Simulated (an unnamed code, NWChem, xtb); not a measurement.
**Loss of H2: C2H3AlF2 → C2HAlF2 + H2**

Species: C2H3AlF2 `C=[CH][Al]([F])[F]`, singlet; C2HAlF2 `C#[C][Al]([F])[F]`, singlet; H2, singlet. 

Shapes, held fixed at every level: PBE0-D4/def2-TZVP. Programs: unnamed code, NWChem 7.3.0, xtb 6.7.1. A level may come from different programs for different species; with the same settings they agree closely. The zero-point and thermal change to 298 K, harmonic and unscaled (PBE0-D4/def2-TZVP), is -26.9 kJ/mol.

Question: Estimate ΔH(298 K) of this reaction.

Answer: The highest level, CCSD(T)/CBS estimate, gives ΔH(298 K) = +131.1 kJ/mol; the levels span +122.1 to +176.3. The column of differences is taken from that level and isn't an error. No measured value is set beside it here. The CBS estimate extrapolates MP2 from def2-TZVPP and def2-QZVPP and adds CCSD(T) − MP2 in the triple-zeta set, cores frozen; for H2 it overshoots the exact energy by about 1 mEh.

```json
{"level": "GFN1-xTB", "kind": "semi-empirical", "ΔH(298 K) (kJ/mol)": "+176.3", "less CCSD(T)/CBS estimate": "+45.2"}
{"level": "HF/def2-SVP", "kind": "Hartree–Fock", "ΔH(298 K) (kJ/mol)": "+148.6", "less CCSD(T)/CBS estimate": "+17.5"}
{"level": "HF/def2-TZVPP", "kind": "Hartree–Fock", "ΔH(298 K) (kJ/mol)": "+132.4", "less CCSD(T)/CBS estimate": "+1.3"}
{"level": "B3LYP/6-31G* (spherical functions)", "kind": "global hybrid", "ΔH(298 K) (kJ/mol)": "+147.6", "less CCSD(T)/CBS estimate": "+16.5"}
{"level": "MP2/def2-TZVPP", "kind": "perturbation theory", "ΔH(298 K) (kJ/mol)": "+122.1", "less CCSD(T)/CBS estimate": "-9.0"}
{"level": "CCSD(T)/def2-SVP", "kind": "coupled cluster or CI", "ΔH(298 K) (kJ/mol)": "+141.4", "less CCSD(T)/CBS estimate": "+10.3"}
{"level": "CCSD(T)/def2-TZVPP", "kind": "coupled cluster or CI", "ΔH(298 K) (kJ/mol)": "+131.1", "less CCSD(T)/CBS estimate": "0.0"}
{"level": "CCSD(T)/CBS estimate", "kind": "coupled cluster or CI", "ΔH(298 K) (kJ/mol)": "+131.1", "less CCSD(T)/CBS estimate": "0.0"}
```

Run times: PBE0-D4/def2-TZVP vibrational analysis in the unnamed code (3 runs, 2 to 8 atoms), 0.15 s to 1.9 min each on 2 threads. The times give a sense of scale. Some hosts were shared, so the times are rough. The unnamed code was a development build.
